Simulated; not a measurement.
Reactions of C₂H₆FGa (`[CH3][Ga]([CH3])[F]`).

Gas-phase electronic energies from the program, PBE0-D4/def2-TZVP geometries. CBS: MP2 limit from def2 TZ/QZ plus the TZ coupled-cluster correction, frozen cores. This one scheme is used for every species, atoms too. Functionals use def2-TZVPP. No spin–orbit coupling; open shells (•) take unrestricted orbitals. def2 core potentials past Kr. Bonds to Ga, I, Se, Zr are less sure, by a few kJ/mol each and by 10 to 20 or more in all where they break to atoms, as the def2 sets lack core-valence functions. Scalar relativity is left out up to krypton. Each species was taken in one conformer, which may not be the lowest.

| reaction | B2PLYP (kcal/mol) | PBE0-D4 (kcal/mol) | CCSD(T)/CBS(def2) (kcal/mol) |
| --- | --- | --- | --- |
| `[CH3][Ga]([CH3])[F]` + `[CH3][Zr]([OH])([I])[I]` → `C[O][Zr]([CH3])([I])[I]` + `[CH3][GaH][F]` | 17.6 | 18.2 | 19.7 |
| `[CH3][Ga]([CH3])[F]` + `CBC(O)(F)F` → `C[BH][Ga]([CH3])[F]` + `CC(O)(F)F` | 2.3 | 1.2 | 1.7 |
| `[CH3][Ga]([CH3])[F]` + `OB(S)S` → `COB(S)S` + `[CH3][GaH][F]` | 20.6 | 20.7 | 21.8 |
| `[CH3][Ga]([CH3])[F]` + HI → `[CH3][Ga]([F])[I]` + CH₄ | -35.4 | -35.5 | -34.7 |
| `[CH3][Ga]([CH3])[F]` → `[CH3][GaH][CH2]F` | 54.6 | 52.3 | 54.6 |
| `[CH3][Ga]([CH3])[F]` + H• → `[CH2][Ga]([CH3])[F]`• + H₂ | -3.1 | -0.3 | -2.4 |
| `[CH3][Ga]([CH3])[F]` + `FB(F)[SeH]` → `C[Se]B(F)F` + `[CH3][GaH][F]` | 9.9 | 9.7 | 10.6 |
| `[CH3][Ga]([CH3])[F]` → `[CH2]` (triplet) + `[CH3][GaH][F]` | 111.5 | 112.7 | 114.4 |
| `[CH3][Ga]([CH3])[F]` + `BC` → `B[CH2][Ga]([CH3])[F]` + CH₄ | -8.8 | -9.3 | -9.3 |
| `[CH3][Ga]([CH3])[F]` + `[CH3][Ga]([CH3])[O][SiH3]` → `[CH3][Ga]([CH3])[O][Ga]([CH3])[CH3]` + `F[SiH3]` | 3.1 | 3.8 | 1.7 |

Largest T1 diagnostic: 0.014, for `C[O][Zr]([CH3])([I])[I]`.

Wall times of runs on species here (2 to 19 atoms): PBE0-D4/def2-TZVPP single point (23 runs), 0.05 to 13 s each on 2 to 5 threads, plus one NVIDIA H100 GPU for 4 of the runs; PBE0-D4/def2-TZVP vibrational analysis (15 runs), 0.15 s to 2.6 min each on 2 to 4 threads, plus one NVIDIA H100 GPU for 2 of the runs. They ran on various AMD EPYC, Arm Neoverse and Intel Xeon processors (where recorded). Some hosts and some GPUs were shared, and the program was a development build.
